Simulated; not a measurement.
`F/C=C/Br` + H₂ → `C=CBr` + H–F  (hydrogenolysis of a C–F bond)

Program: an electronic-structure code. Geometries: PBE0-D4/def2-TZVP. ΔE: electronic, gas phase. CCSD(T)/CBS adds triple-zeta CCSD(T) − MP2 to the extrapolated MP2 energy (def2 sets, frozen cores). This one scheme is used for every species. DFT in def2-TZVPP. For Br outer-core shells are correlated without core-valence functions, which leaves a few kJ/mol of doubt a bond. Scalar relativity is left out up to krypton.

Q: Is it downhill or uphill in electronic energy at CCSD(T)/CBS, and by how much? (An estimate is asked.)

A: The calculation gave: Downhill: ΔE = -1.17 eV.

Q: What do these levels give: r2SCAN-D4, r2SCANh-D4, PBE0, MP2/def2-SVP, CCSD(T)/def2-TZVPP, SCS-MP2/def2-QZVPP? (An estimate is asked.)

A: Computed: r2SCAN-D4 -0.97, r2SCANh-D4 -1.01, PBE0 -1.06, MP2/def2-SVP -1.02, CCSD(T)/def2-TZVPP -1.12, SCS-MP2/def2-QZVPP -1.17 eV.

Q: What do rigid-rotor, harmonic-oscillator terms from PBE0-D4/def2-TZVP frequencies (298.15 K, 1 bar) make of the CCSD(T)/CBS value? (An estimate is asked.)

A: Computed: ΔZPE = +0.18 eV, ΔH = -1.00 eV, ΔS = 22 J/(mol·K), ΔG = -1.07 eV.

Largest T1 diagnostic among the species: 0.010.

From PBE to PBE0 (25 % exact exchange), in def2-TZVPP and without D4, ΔE moves by −0.09 eV. At CCSD(T), def2-SVP lies +0.19 eV from the extrapolated value and def2-TZVPP +0.04 eV. Leaving LDA and LC-ωPBE aside and taking each functional with its dispersion term where it has one, the values, not all of them listed here, spread over 0.19 eV, from PBE-QIDH to BLYP-D4. LDA lies +0.05 eV from PBE without D4.

Wall-clock times of runs on species here (2 to 6 atoms): CCSD(T)/def2-QZVPP single point (2 runs), 0.15 to 0.75 s each on 2 threads; CCSD(T)/def2-SVP single point (4 runs), 0.1 to 4.5 s each on 2 to 4 threads; PBE0-D4/def2-TZVP relaxation (4 runs), 0.15 to 26 s each on 2 to 4 threads; PBE0-D4/def2-TZVP vibrational analysis (4 runs), 0.15 to 92 s each on 2 to 4 threads. They ran on Arm Neoverse V1 or Arm Neoverse V2 (where recorded). Some hosts were shared, and the program was a development build.
